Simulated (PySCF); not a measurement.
Partial charges of `CC[CH](CC)[GeH]1[CH2]C=C[CH2]1`

Compound: C₉H₁₈Ge.
Cartesian coordinates in Å at the PBE0-D3(BJ)/def2-SVP level; atoms count from 1:
```xyz
28
C9H18Ge angstrom
C     -1.385    2.387   -0.201
C     -1.850    0.970    0.099
C     -0.888   -0.131   -0.353
C     -1.422   -1.540   -0.067
C     -2.706   -1.898   -0.804
Ge     0.906    0.085    0.445
C      2.080    1.428   -0.406
C      3.289    0.621   -0.788
C      3.320   -0.703   -0.574
C      2.146   -1.404    0.051
H     -1.162    2.516   -1.273
H     -0.472    2.650    0.358
H     -2.155    3.125    0.071
H     -2.832    0.813   -0.380
H     -2.029    0.863    1.185
H     -0.730   -0.033   -1.445
H     -1.581   -1.651    1.022
H     -0.649   -2.283   -0.330
H     -2.578   -1.793   -1.894
H     -3.001   -2.939   -0.602
H     -3.550   -1.257   -0.506
H      0.755    0.328    1.967
H      2.335    2.259    0.273
H      1.604    1.887   -1.290
H      4.146    1.124   -1.253
H      4.203   -1.286   -0.863
H      2.434   -1.968    0.953
H      1.702   -2.139   -0.643
```

Density: PBE0/pcSseg-1 (PySCF); schemes: Mulliken, IAO, Hirshfeld and ESP-fitted. One conformer (not necessarily the lowest) at the PBE0-D3(BJ)/def2-SVP geometry, without solvent, vibrations or thermal averaging. The calculation is non-relativistic, for germanium too.

Question: Give the atomic charges in each scheme.

Answer: In e; atoms taken as equivalent share a row and are averaged (×n: the atom named and its like, n in all):

| atom | environment | Mulliken | IAO | Hirshfeld | ESP-fitted |
| --- | --- | --- | --- | --- | --- |
| C1/C5 | methyl carbon | -0.270 | -0.405 | -0.114 | -0.319 |
| C2/C4 | chain CH2 carbon | -0.219 | -0.238 | -0.068 | +0.053 |
| C3 | sp3 carbon bound to germanium | -0.577 | -0.325 | -0.096 | -0.099 |
| Ge6 | germanium bonded to 3 C and H | +0.665 | +0.747 | +0.369 | +0.383 |
| C7/C10 | sp3 carbon bound to germanium | -0.467 | -0.509 | -0.158 | -0.162 |
| C8/C9 | alkene CH carbon | -0.141 | -0.154 | -0.058 | -0.202 |
| H11 (×6) | methyl hydrogen | +0.118 | +0.134 | +0.038 | +0.076 |
| H14/H17 | methylene hydrogen | +0.121 | +0.124 | +0.033 | +0.015 |
| H15/H18 | methylene hydrogen | +0.122 | +0.124 | +0.032 | +0.014 |
| H16 | methine hydrogen | +0.126 | +0.123 | +0.028 | +0.056 |
| H22 | Ge–H hydrogen | -0.008 | -0.105 | -0.082 | -0.121 |
| H23/H27 | methylene hydrogen | +0.152 | +0.149 | +0.035 | +0.070 |
| H24/H28 | methylene hydrogen | +0.150 | +0.145 | +0.034 | +0.068 |
| H25/H26 | vinylic hydrogen | +0.094 | +0.142 | +0.040 | +0.125 |

Mean size of the charges over all atoms: IAO 0.217 e, Mulliken 0.198 e, ESP-fitted 0.120 e, Hirshfeld 0.070 e. Each set sums to the total charge, 0, to within 0.001 e. The IAO scheme counts the electrons in orthogonalised intrinsic atomic orbitals, a minimal basis polarised so that it spans the occupied orbitals exactly. The Hirshfeld scheme divides the density at each point in proportion to the densities of the neutral, spherically averaged free atoms.

Some averages cover members that differ in this geometry: C7/C10, ESP-fitted -0.424 to +0.101; C8/C9, ESP-fitted -0.377 to -0.027; H24/H28, ESP-fitted +0.004 to +0.133; H23/H27, ESP-fitted +0.011 to +0.129 e.

Lowest charge. The schemes don't all agree: Mulliken C3 (-0.577); IAO C7/C10 (-0.509); Hirshfeld C7/C10 (-0.158); ESP-fitted C1/C5 (-0.319).

Highest charge. All schemes agree: Mulliken Ge6 (+0.665); IAO Ge6 (+0.747); Hirshfeld Ge6 (+0.369); ESP-fitted Ge6 (+0.383).

Question: How many electrons does the Mulliken scheme count on C3?

Answer: Z − q = 6 − (-0.577) = 6.577.

Question: How closely do the schemes follow one another over all atoms?

Answer: Correlation coefficient and root-mean-square difference: Mulliken with IAO 0.97, 0.068 e; IAO with Hirshfeld 0.96, 0.175 e; Mulliken with Hirshfeld 0.92, 0.165 e; IAO with ESP-fitted 0.73, 0.183 e; Hirshfeld with ESP-fitted 0.73, 0.121 e; Mulliken with ESP-fitted 0.67, 0.187 e.

The PBE0/pcSseg-1 NMR shielding run behind this (28 atoms in its input) needed 4.5 min (wall time) on one thread of Intel Xeon at 2.5 GHz, with a peak memory of 1.5 GiB. The host was shared with other jobs, which can slow a run.
